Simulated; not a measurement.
Results of a calculation; reference values are marked as such.
Species: the francium ion Fr3+. Configuration: [Hg] 6p4.

Level of theory: scalar-relativistic Kohn-Sham, PBE, spin-polarised, spherical densities, point nucleus; open shells are filled with parallel spins first (spin-orbit coupling, left out, can overturn this in heavy ions) (a radial shooting solver on a logarithmic mesh with Libxc functionals).

Energy parts (hartree):
| part | energy |
|---|---|
| total | -24256.5052 |
| kinetic | 27951.8198 |
| electron-nucleus | -60869.1544 |
| Hartree | 9087.8563 |
| exchange-correlation | -427.0268 |

Orbitals (lengths in bohr, moments of r in powers of bohr; r(max) is where P^2 peaks):
| orbital | occ. | eigenvalue (hartree) | r(max) | <r^2> | <1/r> | <r> |
|---|---|---|---|---|---|---|
| 1s up | 1 | -3728.173 | 0.008941 | 0.0003051 | 111.6 | 0.01479 |
| 1s down | 1 | -3728.171 | 0.008941 | 0.0003051 | 111.6 | 0.01479 |
| 2s up | 1 | -682.8610 | 0.05249 | 0.004594 | 26.25 | 0.06218 |
| 2s down | 1 | -682.8600 | 0.05249 | 0.004594 | 26.25 | 0.06218 |
| 2p up | 3 | -577.1003 | 0.04426 | 0.004005 | 22.50 | 0.05719 |
| 2p down | 3 | -577.0986 | 0.04426 | 0.004006 | 22.50 | 0.05719 |
| 3s up | 1 | -169.2213 | 0.1482 | 0.02945 | 9.709 | 0.1604 |
| 3s down | 1 | -169.2200 | 0.1482 | 0.02945 | 9.709 | 0.1604 |
| 3p up | 3 | -139.4292 | 0.1497 | 0.03102 | 8.639 | 0.1635 |
| 3p down | 3 | -139.4276 | 0.1497 | 0.03102 | 8.639 | 0.1635 |
| 3d up | 5 | -111.4219 | 0.1221 | 0.02575 | 8.064 | 0.1484 |
| 3d down | 5 | -111.4205 | 0.1221 | 0.02575 | 8.064 | 0.1484 |
| 4s up | 1 | -41.72596 | 0.3315 | 0.1382 | 4.211 | 0.3501 |
| 4s down | 1 | -41.72371 | 0.3315 | 0.1382 | 4.211 | 0.3501 |
| 4p up | 3 | -31.97936 | 0.3519 | 0.1597 | 3.747 | 0.3751 |
| 4p down | 3 | -31.97698 | 0.3519 | 0.1597 | 3.747 | 0.3751 |
| 4d up | 5 | -21.44347 | 0.3561 | 0.1764 | 3.380 | 0.3914 |
| 4d down | 5 | -21.44081 | 0.3561 | 0.1764 | 3.381 | 0.3913 |
| 4f up | 7 | -10.00705 | 0.3142 | 0.1863 | 3.019 | 0.3971 |
| 4f down | 7 | -10.00414 | 0.3142 | 0.1862 | 3.019 | 0.3971 |
| 5s up | 1 | -9.17973 | 0.7036 | 0.6279 | 1.842 | 0.7494 |
| 5s down | 1 | -9.17345 | 0.7037 | 0.6279 | 1.842 | 0.7494 |
| 5p up | 3 | -6.30228 | 0.7824 | 0.8061 | 1.589 | 0.8471 |
| 5p down | 3 | -6.29613 | 0.7826 | 0.8049 | 1.589 | 0.8466 |
| 5d up | 5 | -3.14078 | 0.9064 | 1.213 | 1.274 | 1.031 |
| 5d down | 5 | -3.12907 | 0.9060 | 1.202 | 1.279 | 1.027 |
| 6s up | 1 | -2.03189 | 1.565 | 3.261 | 0.7588 | 1.711 |
| 6s down | 1 | -1.97824 | 1.554 | 3.234 | 0.7653 | 1.702 |
| 6p up | 3 | -1.37992 | 1.870 | 4.783 | 0.6163 | 2.070 |
| 6p down | 1 | -1.31914 | 1.863 | 4.835 | 0.6157 | 2.078 |

The highest occupied level is 6p down at -35.896 eV. Spin moment in Bohr magnetons: 2.

Run time: the run behind this took 0.44 s of wall time on one thread (processor not recorded).
